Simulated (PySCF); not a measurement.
# Adding and removing an electron: NaAt

PBE; Na def2-SVP, At def2-SVP with ECP60; scalar-relativistic core potentials (PySCF 2.14). Neutral (UKS): singlet (closed shell), Re = 2.812 Å, ωe = 231 cm⁻¹, De = 2.97 eV, HOMO -4.58 eV, LUMO -2.34 eV.

NaAt⁺ (UKS): doublet (π ↑), Re = 3.216 Å, ωe = 127 cm⁻¹. The energies at the minima are -424.68935 hartree for NaAt and -424.40559 for NaAt⁺.

Work out the adiabatic ionisation energy, without and with harmonic zero-point energies (1 hartree = 27.2114 eV, 1 eV = 8065.5 cm⁻¹), and the change of the bond length.

At PBE: 0.28376 hartree = 7.722 eV between the minima; the zero-point term (127.0 − 231.0)/2 cm⁻¹ = -0.006 eV makes it 7.715 eV. Re changes by +40.4 pm against the neutral. Minus the HOMO energy is 4.58 eV, -3.14 eV from the value between the minima; self-interaction puts the Kohn–Sham level too high, less so with exact exchange. The electron leaves a π orbital, and the ion is left as a loose complex of an ion and an atom.

Spin–orbit coupling is left out, which matters for elements this heavy, above all for dissociation energies. Counting both spins, an empty level lies below a filled one in some of these solutions, because spin and occupation are held. States were picked by a PBE0 search and need not be the measured ground states.
